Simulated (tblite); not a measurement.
Q: Write Cartesian coordinates for `C#CC(=C=S)[SiH2]N(C)C` as optimised with GFN2-xTB.

A: 
```
atom  x, y, z in Å
C1     3.4682   -1.4932   -0.6755
C2     2.6907   -0.5956   -0.4913
C3     1.7387    0.4108   -0.2948
C4     1.8864    1.5040    0.3859
S5     1.8608    2.8572    1.1615
Si6    0.0363    0.1802   -1.1428
N7    -1.1249    0.1536    0.1176
C8    -0.8989   -0.4935    1.3899
C9    -2.5291    0.3180   -0.1680
H10    4.1706   -2.2554   -0.8313
H11   -0.2914    1.3366   -1.9768
H12    0.2062   -1.0380   -1.9503
H13    0.1679   -0.5668    1.5845
H14   -1.3303   -1.5005    1.4127
H15   -1.3616    0.0949    2.1865
H16   -3.0361   -0.6489   -0.2637
H17   -3.0071    0.8758    0.6412
H18   -2.6551    0.8672   -1.0968
```

Orientation and origin are arbitrary. Atoms count from 1 in this order. The 3 C–C bonds span 1.202 Å (C1≡C2, drawn triple) to 1.399 Å (C2–C3, drawn single), a spread of 0.197 Å. Of the pairs four or more bonds apart, C3···H13 is among the closest relative to their van der Waals radii: 2.64 Å, 91 % of the sum of Bondi's values. Si6 (SiH2 silicon) is distorted tetrahedral (angles from 103.9° to 118.0°). N7 (silicon-bound nitrogen) is almost planar (angles 123.3°, 120.8° and 112.2°, sum 356.3°, 0.17 Å off the plane of its three neighbours).

Bonds between heavy atoms (Å): C1≡C2 1.202, C2–C3 1.399, C3=C4 1.296, C4=S5 1.560, C3–Si6 1.916, Si6–N7 1.714, N7–C8 1.445, N7–C9 1.442.

Structure optimised with GFN2-xTB, isolated species.

Point group: C1 (no symmetry element, even within 0.4 Å). Its lowest GFN2-xTB frequency is 14i cm⁻¹, too small to tell a flat minimum from a shallow saddle. The numbers are those of one conformer (C2–C3–Si6–N7 120°, C3–Si6–N7–C8 -39°). 3 starts were optimised and ended at 0.00, 0.58 and 0.66 kcal/mol (GFN2-xTB); the lowest of these is shown.

The numbers are calculated, not measured.

Wall times with 18 atoms in the input: GFN2-xTB harmonic vibrations run, 0.92 s; GFN2-xTB geometry optimisation, 1.5 s. They ran on one thread of Arm Neoverse V1. This isn't a like-for-like benchmark. The hosts were shared, so the times are rough.
